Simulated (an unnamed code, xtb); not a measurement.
# C6H8Ge: 12 structures ranked

12 gas-phase structures of C6H8Ge, from a drawn sample of its isomers (lower ones may exist). Each was relaxed with GFN2-xTB; where two conformers were screened, the lower at r2SCAN-D4/def2-SVP is listed:

A. `C#CC1=C[CH2][GeH2][CH2]1`, a singlet
B. `C#C/C=C\C=[CH]/[GeH3]`, a singlet
C. `CC#[C][GeH2][C]#CC`, a singlet
D. `C=CC1=[CH][GeH2][CH]=C1`, a singlet
E. `C=CC#C[C](=C)[GeH3]`, a singlet
F. `C#CCC#[C][GeH2][CH3]`, a singlet
G. `C=[CH][GeH]1[CH]=CC=[CH]1`, a singlet
H. `C#C[CH2][GeH2][C]#CC`, a singlet
I. `C#C[C@@H]1C=[C]([GeH3])C1`, a singlet
J. `C#C[C@@H]1C=C[CH2][GeH2]1`, a singlet
K. `C#[C][GeH]1[CH2]C=C[CH2]1`, a singlet
L. `C#CCC#C[CH2][GeH3]`, a singlet

Make a reasoned guess at their ranking by r2SCAN-D4/def2-SVP single-point energy.

Calculated order at r2SCAN-D4/def2-SVP: D (0.0), G (19.8), K (50.6), A (56.4), J (82.7), E (141.0), C (146.0), B (148.7), H (179.3), F (201.4), I (209.3), L (237.7) kJ/mol. Less than 1 kcal/mol parts C and B, so the order within that pair means little.

Energies above the lowest of each column, in kJ/mol; the last columns are at PBE-D3(BJ)/def2-SVP geometries and were run for some of them only (a dash: not run or not comparable):

```json
{"structure": "D", "GFN2-xTB": "0.0", "HF/STO-3G": "56.9", "r2SCAN-D4/def2-SVP": "0.0", "PBE-D3(BJ)/def2-SVP": "0.0", "CCSD(T)/def2-SVP + ΔMP2/def2-TZVPP": "0.0"}
{"structure": "G", "GFN2-xTB": "51.9", "HF/STO-3G": "59.1", "r2SCAN-D4/def2-SVP": "19.8", "PBE-D3(BJ)/def2-SVP": "20.2", "CCSD(T)/def2-SVP + ΔMP2/def2-TZVPP": "3.5"}
{"structure": "K", "GFN2-xTB": "49.1", "HF/STO-3G": "0.0", "r2SCAN-D4/def2-SVP": "50.6", "PBE-D3(BJ)/def2-SVP": "54.2", "CCSD(T)/def2-SVP + ΔMP2/def2-TZVPP": "22.6"}
{"structure": "A", "GFN2-xTB": "10.1", "HF/STO-3G": "38.6", "r2SCAN-D4/def2-SVP": "56.4", "PBE-D3(BJ)/def2-SVP": "55.2", "CCSD(T)/def2-SVP + ΔMP2/def2-TZVPP": "–"}
{"structure": "J", "GFN2-xTB": "33.8", "HF/STO-3G": "63.7", "r2SCAN-D4/def2-SVP": "82.7", "PBE-D3(BJ)/def2-SVP": "79.9", "CCSD(T)/def2-SVP + ΔMP2/def2-TZVPP": "–"}
{"structure": "E", "GFN2-xTB": "86.8", "HF/STO-3G": "227.8", "r2SCAN-D4/def2-SVP": "141.0", "PBE-D3(BJ)/def2-SVP": "–", "CCSD(T)/def2-SVP + ΔMP2/def2-TZVPP": "–"}
{"structure": "C", "GFN2-xTB": "88.9", "HF/STO-3G": "97.3", "r2SCAN-D4/def2-SVP": "146.0", "PBE-D3(BJ)/def2-SVP": "–", "CCSD(T)/def2-SVP + ΔMP2/def2-TZVPP": "–"}
{"structure": "B", "GFN2-xTB": "86.2", "HF/STO-3G": "241.1", "r2SCAN-D4/def2-SVP": "148.7", "PBE-D3(BJ)/def2-SVP": "–", "CCSD(T)/def2-SVP + ΔMP2/def2-TZVPP": "–"}
{"structure": "H", "GFN2-xTB": "119.9", "HF/STO-3G": "161.6", "r2SCAN-D4/def2-SVP": "179.3", "PBE-D3(BJ)/def2-SVP": "–", "CCSD(T)/def2-SVP + ΔMP2/def2-TZVPP": "–"}
{"structure": "F", "GFN2-xTB": "124.6", "HF/STO-3G": "169.4", "r2SCAN-D4/def2-SVP": "201.4", "PBE-D3(BJ)/def2-SVP": "–", "CCSD(T)/def2-SVP + ΔMP2/def2-TZVPP": "–"}
{"structure": "I", "GFN2-xTB": "91.8", "HF/STO-3G": "189.8", "r2SCAN-D4/def2-SVP": "209.3", "PBE-D3(BJ)/def2-SVP": "–", "CCSD(T)/def2-SVP + ΔMP2/def2-TZVPP": "–"}
{"structure": "L", "GFN2-xTB": "117.8", "HF/STO-3G": "233.0", "r2SCAN-D4/def2-SVP": "237.7", "PBE-D3(BJ)/def2-SVP": "–", "CCSD(T)/def2-SVP + ΔMP2/def2-TZVPP": "–"}
```

CCSD(T)/def2-SVP + ΔMP2/def2-TZVPP puts D lowest of those it was run on, with G within 1 kcal/mol; HF/STO-3G picks K. Flexible structures stand in one conformer each, not always the lowest. Frequencies (GFN2-xTB) were run for D, G, K alone. The ΔMP2 step shifts differences by up to 15.7 kJ/mol, which makes them less sure. ΔMP2 is the change of the MP2 energy from the smaller to the larger basis.

Over these structures GFN2-xTB departs from r2SCAN-D4/def2-SVP by 31.7 kJ/mol on average once a common shift is removed. The r2SCAN-D4/def2-SVP energy: about 1.8 s on a shared host (unnamed code).

Hardware used for the timed runs behind this: 4 threads of Arm Neoverse V2. The machines were shared with other jobs. The unnamed code was a development build.
